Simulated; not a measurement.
System: C3H3, charge -1, multiplicity 3. SMILES: [CH]1[CH][CH-]1
Geometry: optimised at B3LYP-D3(BJ)/def2-TZVP.

Parts of the frozen-core correlation energy in STO-3G (hartree). Frozen orbitals: 3; correlated occupied orbitals by spin: 9 and 7; virtual: 6 and 8.

```csv
term,value
reference (HF),-113.55939
MP2 opposite-spin,-0.10918
MP2 same-spin,…
CCSD correlation,-0.17042
(T),…
T1 diagnostic,…
largest doubles amplitude,0.065
<S^2> of the reference,2.010
```

Some entries are withheld; supply them.


- MP2 same-spin, value: -0.02532
- (T), value: -0.00254
- T1 diagnostic, value: 0.007
